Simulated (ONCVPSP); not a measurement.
**thorium (Th): ONCV pseudisation with PBE, scalar-relativistic reference atom.**

```
Element                 : Th
Generator               : ONCVPSP 4.0.1
Type                    : optimised norm-conserving Vanderbilt (ONCV)
Functional              : PBE
Relativity              : scalar-relativistic
Frozen core             : [Xe] 4f14 5d10
Valence charge          : 12
Reference configuration : 6s2 6p6 6d2 7s1 7p1
Partial waves           : 6s+7s: rc 2.85 bohr, ncon 5, nbas 8, qcut 4.4 1/bohr, 2 projectors; 6p+7p: rc 2.40 bohr, ncon 3, nbas 6, qcut 5.6 1/bohr, 2 projectors; 6d: rc 2.65 bohr, ncon 4, nbas 8, qcut 3.7 1/bohr, 2 projectors, debl 2.7 Ha; f scattering state at 0.35 Ha: rc 3.10 bohr, ncon 3, nbas 7, qcut 3.4 1/bohr, 2 projectors, debl 2.2 Ha
Local potential         : polynomial inside 2.15 bohr (lpopt 2, dvloc0 3 Ha)
Core correction         : none
```

In the f channel the program set the typed energies aside and used -0.187, 2.013 Ha.

Problem. Estimate the cutoffs (Ha) at which the residual kinetic energy of the hardest occupied pseudo-wave falls to 1 and 0.1 mHa per electron.

Solution. 10 Ha and 12 Ha. The cutoffs count occupied waves only; projector 2 of the f channel, the hardest unoccupied one, needs 49 Ha at the loose tolerance.

Problem. Does the potential have ghost states?

Solution. No bound ghost flagged but for a GHOST(-) flag that falls on a real empty level of the atom; GHOST(+) flags only above 600 eV.

Problem. Which valence shell sets the plane-wave cutoff?

Solution. 6p: 10 Ha for 1 mHa per electron, against 8 Ha for 7p.

Problem. Tests: 6s2 6p6 6d2 7s2 7p0; 6s2 6p6 6d2 7s1 7p0; 6s2 6p6 6d2 7s0 7p0; 6s2 6p6 6d1 7s2 7p1. Which has the largest error in its energy relative to the reference configuration, and how large is it?

Solution. 6s2 6p6 6d2 7s0 7p0, with -8.5 meV (all-electron minus pseudo) on +15.81 eV.

Cost: the ONCVPSP run behind this took 7.9 s (wall time) on one thread (processor not recorded).
